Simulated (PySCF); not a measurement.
Choosing a molecule for a target property.

All species are isolated and taken at one optimised geometry, non-relativistic unless stated. Electronic properties by PySCF.

The conformers computed, where there is a choice (atom-mapped SMILES and torsion angles):
- `[CH3:1]/[CH:2]=[CH:3]/[P:4]([CH3:5])[CH3:6]`: C2–C3–P4–C5 -133°
- `[CH2:1]=[CH:2][CH2:3][c:4]1[cH:5][c+:6]1[CH3:7]`: C1–C2–C3–C4 -105°, C2–C3–C4–C5 90°
- `[SiH3:1][NH:2][SiH2:3][C:4]([Cl:5])([Cl:6])[Cl:7]`: Si1–N2–Si3–C4 175°, N2–Si3–C4–Cl5 59°
- `[CH2:1]=[CH:2][c:3]1[n:4][cH:5][n:6][o:7]1`: C1–C2–C3–N4 0°
- `[CH:1]#[C:2]/[CH:3]=[CH:4]\[NH:5][CH:6]=[O:7]`: C3–C4–N5–C6 180°, C4–N5–C6–O7 0°
- `[H]/[N:1]=[CH:2]\[C:3]1=[CH:4][CH2:5][C:6]1=[O:7]`: N1–C2–C3–C4 180°
- `[O:1]=[C:2]([F:3])[C:4]([F:5])([F:6])[C:7](=[O:8])[F:9]`: O1–C2–C4–F5 -136°, C2–C4–C7–O8 104°
- `[CH3:1][O:2][C@H:3]1[CH:4]=[C:5]1[C:6]#[N:7]`: C1–O2–C3–C4 -145°
- `[CH2:1]=[CH:2][O:3]/[CH:4]=[CH:5]\[C:6]#[N:7]`: C1–C2–O3–C4 -179°, C2–O3–C4–C5 0°

Task: Wanted: HOMO–LUMO gap between 5.3 eV and 5.6 eV (PBE0/def2-SVPD) and lowest singlet excitation below 5.1 eV (TDDFT PBE0/def2-SVPD), at GFN2-xTB geometries. Which candidate meets both?
A. `[SiH3]N[SiH2]C(Cl)(Cl)Cl`
B. `[H]/N=C\C1=CCC1=O`
C. `C=Cc1ncno1`
D. `C#C/C=C\NC=O`
E. `C=CCc1c[c+]1C`
F. `C/C=C/P(C)C`

Result: D. Computed values:
```csv
species,HOMO–LUMO gap,lowest singlet excitation
[H]/N=C\C1=CCC1=O,5.19 eV,3.58 eV
C#C/C=C\NC=O,5.44 eV,4.99 eV
C=CCc1c[c+]1C,5.67 eV,4.66 eV
C=Cc1ncno1,5.82 eV,5.27 eV
C/C=C/P(C)C,6.26 eV,5.40 eV
[SiH3]N[SiH2]C(Cl)(Cl)Cl,6.90 eV,5.75 eV
```

Task: Wanted: lowest triplet excitation (Tamm–Dancoff) between 3.5 eV and 4.3 eV (TDA PBE0/def2-SVPD) and dipole moment above 2 D (PBE0/def2-SVPD), at GFN2-xTB geometries. Which candidate meets both?
A. `[SiH3]N[SiH2]C(Cl)(Cl)Cl`
B. `C=Cc1oncn1`
C. `C=CO/C=C\C#N`
D. `O=C(C(C(=O)F)(F)F)F`
E. `C#C/C=C\NC=O`
F. `C/C=C/P(C)C`
G. `CO[C@H]1C=C1C#N`

Result: G. Computed values:
```csv
species,lowest triplet excitation (Tamm–Dancoff),dipole moment
C#C/C=C\NC=O,3.12 eV,2.95 D
C=Cc1oncn1,3.27 eV,2.23 D
C=CO/C=C\C#N,3.41 eV,3.47 D
CO[C@H]1C=C1C#N,3.53 eV,3.10 D
C/C=C/P(C)C,3.94 eV,1.38 D
O=C(C(C(=O)F)(F)F)F,4.70 eV,0.30 D
[SiH3]N[SiH2]C(Cl)(Cl)Cl,5.52 eV,1.91 D
```

Task: Wanted: smallest rotational constant above 1.5 GHz (GFN2-xTB) and HOMO energy below -6.5 eV (PBE0/def2-SVPD), at GFN2-xTB geometries. Which candidate meets both?
A. `[SiH3]N[SiH2]C(Cl)(Cl)Cl`
B. `C#C/C=C\NC=O`
C. `[H]/N=C\C1=CCC1=O`
D. `C=CCc1c[c+]1C`
E. `C/C=C/P(C)C`

Result: C. Computed values:
| species | smallest rotational constant | HOMO energy |
| --- | --- | --- |
| [SiH3]N[SiH2]C(Cl)(Cl)Cl | 0.543 GHz | -7.81 eV |
| C#C/C=C\NC=O | 1.150 GHz | -6.80 eV |
| C/C=C/P(C)C | 1.334 GHz | -6.15 eV |
| C=CCc1c[c+]1C | 1.389 GHz | -12.02 eV |
| [H]/N=C\C1=CCC1=O | 1.628 GHz | -7.46 eV |

Task: Wanted: static isotropic polarisability below 65 au (PBE0/def2-SVPD) and electronic spatial extent ⟨r²⟩ about the centre of nuclear charge above 930 bohr² (PBE0/def2-SVPD), at GFN2-xTB geometries. Which candidate meets both?
A. `C=CO/C=C\C#N`
B. `O=C(F)C(F)(F)C(=O)F`
C. `CO[C@H]1C=C1C#N`
D. `C=CCc1c[c+]1C`
E. `N([SiH3])[SiH2]C(Cl)(Cl)Cl`
F. `C/C=C/P(C)C`
G. `C=Cc1ncno1`

Result: B. Computed values:
```csv
species,static isotropic polarisability,electronic spatial extent ⟨r²⟩ about the centre of nuclear charge
O=C(F)C(F)(F)C(=O)F,44.4 au,948 bohr²
C=Cc1ncno1,63.8 au,668 bohr²
CO[C@H]1C=C1C#N,67.1 au,803 bohr²
C=CO/C=C\C#N,72.6 au,819 bohr²
C=CCc1c[c+]1C,74.4 au,912 bohr²
C/C=C/P(C)C,91.2 au,981 bohr²
N([SiH3])[SiH2]C(Cl)(Cl)Cl,113.3 au,2202 bohr²
```

Timing: 9 timed runs behind this (TDDFT PBE0/def2-SVPD; inputs of 9 to 17 atoms) took 18 to 88 s of wall time each (median 33 s), on one thread of various Arm Neoverse and Intel Xeon processors (where recorded). Some hosts were shared with other jobs.
